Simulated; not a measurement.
CH3Cl2Sn (SMILES [CH3][Sn+]([Cl])[Cl]), charge +1, singlet, at a GFN2-xTB geometry (such geometries of metal compounds can be far from the true shape) (all electrons, no relativity). Base run: HF/STO-3G run with an electronic-structure code.

Input for the program:
Input:
```yaml
crystal:
  periodic: [false, false, false]
  atoms:
    - {symbol: Sn, position_ang: [-0.19562097, -0.15051911, -0.04064881]}
    - {symbol: C, position_ang: [-1.95684416, -1.50138440, -0.40790968]}
    - {symbol: H, position_ang: [-1.58957427, -2.32720101, -1.02106121]}
    - {symbol: H, position_ang: [-2.71327806, -0.90388889, -0.91930775]}
    - {symbol: H, position_ang: [-2.28908326, -1.84854075, 0.57286282]}
    - {symbol: Cl, position_ang: [-0.09059780, 2.05228167, -0.65606618]}
    - {symbol: Cl, position_ang: [1.74436539, -0.78087621, 1.00003116]}
basis:
  gaussian:
    orbitals: STO-3G
hamiltonian:
  xc: hf
total_charge: 1
```

Variants of this job, named by their change:

| change | ΔE vs base (mEh) |
|---|---|
| base | 0.000 |
| symmetry_tolerance_ang = 0.01 | 0.000 |
| occupation = up:A':33 A'':13 down:A':33 A'':13 | 552.0 |
| occupation = up:A':34 A'':12 down:A':34 A'':12 | 0.000 |
| occupation = up:A':35 A'':11 down:A':35 A'':11 | 696.5 |
